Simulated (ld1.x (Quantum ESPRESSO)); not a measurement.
## Logarithmic derivatives: lawrencium (Lr), PAW

lawrencium, PAW, made with ld1.x (Quantum ESPRESSO) 7.5 (PBE, scalar-relativistic). Core [Xe] 4f14 5d10 5f14, reference 6s2 6p6 6d1 7s2 7p0. Waves: 6s (bound): rcut 1.60, rcutus 1.75 bohr; 7s (bound): rcut 1.60, rcutus 1.75 bohr; 6p (bound): rcut 2.00, rcutus 2.20 bohr; 7p (bound, empty): rcut 2.00, rcutus 2.20 bohr; 6d (bound): rcut 2.90, rcutus 3.35 bohr; 6d channel at 4.45 Ry: rcut 2.90, rcutus 3.35 bohr. Local part: all-electron potential smoothed inside 2.80 bohr (lloc = -2). Core correction: Bessel-smoothed model core, default radius (core density twice the valence density). Augmentation charge: BESSEL, radius 1.50 bohr.

The phase is arctan(r·u′/u) with u = r·R(r), unwrapped; energies in Ry, scanned from -7 to 5 Ry. A pole is an energy at which the radial function vanishes at the test radius. The pseudo phase is shifted by a multiple of π to meet the all-electron one at the reference energy, and phase errors are pseudo minus all-electron; the curves can meet again beyond the range given. Levels narrower than the energy grid can be missing from the lists of poles.

| channel | radius (bohr) | reference energy (Ry) | poles, all-electron | poles, pseudo | unbroken range about the reference energy with phases within 0.05 rad | phase error 1 Ry above the reference energy (rad) |
| --- | --- | --- | --- | --- | --- | --- |
| s | 3.66 | -0.38 | 0.39, 4.88 | 0.39, 4.83 | the whole range | +0.000 |
| p | 3.66 | -0.08 | -2.17, 1.64 | -2.17, 1.64 | below 3.7 | +0.000 |
| d | 3.66 | -0.10 | 0.27, 3.58 | 0.28, 3.61 | below 1.0 | +0.036 |

Phases in the s channel:

| E (Ry) | all-electron | pseudo |
| --- | --- | --- |
| -7.00 | 1.463 | 1.463 |
| -6.48 | 1.458 | 1.458 |
| -5.96 | 1.453 | 1.453 |
| -5.44 | 1.446 | 1.446 |
| -4.92 | 1.440 | 1.440 |
| -4.40 | 1.431 | 1.431 |
| -3.88 | 1.420 | 1.420 |
| -3.36 | 1.406 | 1.406 |
| -2.84 | 1.387 | 1.387 |
| -2.32 | 1.359 | 1.359 |
| -1.80 | 1.314 | 1.314 |
| -1.28 | 1.218 | 1.218 |
| -0.76 | 0.840 | 0.840 |
| -0.24 | -1.135 | -1.134 |
| 0.28 | -1.536 | -1.536 |
| 0.80 | -1.663 | -1.663 |
| 1.32 | -1.776 | -1.776 |
| 1.84 | -2.002 | -2.003 |
| 2.36 | -3.189 | -3.199 |
| 2.88 | -4.341 | -4.344 |
| 3.40 | -4.550 | -4.552 |
| 3.92 | -4.633 | -4.635 |
| 4.44 | -4.681 | -4.684 |
| 4.96 | -4.718 | -4.721 |

Run time: the run behind this took 3 s (wall time) on one thread (processor not recorded).
